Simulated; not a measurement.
```yaml
crystal:
  periodic: [false, false, false]
  atoms:
    - {symbol: Cl, position_ang: [-3.297346, -1.604154, 0.504744]}
    - {symbol: Si, position_ang: [-1.485722, -0.781416, -0.540796]}
    - {symbol: C, position_ang: [-0.190433, 0.003825, 0.734278]}
    - {symbol: Si, position_ang: [1.537151, 0.526896, -0.080548]}
    - {symbol: Cl, position_ang: [3.090417, 1.408420, 1.637587]}
    - {symbol: H, position_ang: [-2.082487, 0.482247, -1.633862]}
    - {symbol: H, position_ang: [-0.837421, -1.911302, -1.562530]}
    - {symbol: H, position_ang: [-0.744327, 0.907402, 1.461281]}
    - {symbol: H, position_ang: [-0.046421, -0.862806, 1.662770]}
    - {symbol: H, position_ang: [1.311765, 2.062608, -1.201635]}
    - {symbol: H, position_ang: [2.429409, -0.396204, -0.968918]}
basis:
  gaussian: {orbitals: aug-cc-pVTZ}
hamiltonian: {xc: {name: r2SCANh}}
relax: {f_tol: 0.001, max_steps: 2}
output: {forces: true}
```

```sh
$ dft run in.yaml --threads 2 --pin off --events-out ev --progress --plain --max-ram 32768MiB --backend cuda --devices 0, --max-vram 18GiB
```

Problem. How does the program answer? (Estimate.)

Solution. The calculation gave: The calculation stopped without meeting its thresholds.
```
Functional definition: r2SCANh
1937 factors; their error is unknown
mean field evaluation 1: about -41927.1814 eV, gradient 4.8e1 eV
mean field evaluation 2: about -41919.6029 eV, gradient 6.4e1 eV
mean field evaluation 4: about -41932.5934 eV, gradient 4.5e0 eV
mean field evaluation 8: about -41932.6490 eV, gradient 1.0e-1 eV
mean field evaluation 16: about -41932.6631 eV, gradient 3.5e-4 eV
mean field -41932.66313131 eV, -1540.9969470958 hartree, gradient 2.5e-5 eV, S^2 0.000000; 0 other end points of the search recorded, 0 dependent functions left out
reference -41932.66316250 eV, -1540.9969482418 hartree; 37, 37 occupied and 347, 347 virtual orbitals, 1937 factors
relax step   1: F+E_penalty+E_count = -41932.66313131 eV  Δ(F+E_penalty+E_count) = +0.000e0 eV  max|allowed force component| = 3.427e0 eV/Å  Δτ_max = 0.0000 Å  (31 SCF iters, accepted)
1937 factors; their error is unknown
mean field -41935.52820614 eV, -1541.1022366538 hartree, gradient 2.2e-5 eV, S^2 0.000000; 0 other end points of the search recorded, 0 dependent functions left out
reference -41935.52823451 eV, -1541.1022376963 hartree; 37, 37 occupied and 347, 347 virtual orbitals, 1937 factors
relax step   2: F+E_penalty+E_count = -41935.52820614 eV  Δ(F+E_penalty+E_count) = -2.865e0 eV  max|allowed force component| = 1.915e0 eV/Å  Δτ_max = 0.1950 Å  (36 SCF iters, accepted)
Error: geometry relaxation did not converge after 2 steps: max|allowed force component| = 1.91e0 eV/Å (threshold 1.0e-3). Raise `relax.max_steps` over both its present limit and 2, loosen `relax.f_tol`, or start from a geometry closer to equilibrium. Where this run's directory can be resumed (`checkpoint.write`), a resume goes on for up to `relax.max_steps` more
```

The run that failed lasted 18 s of wall time on one NVIDIA H100 GPU, with 2 threads (processor not recorded). The GPU was shared, so the time is rough. The program was a development build.
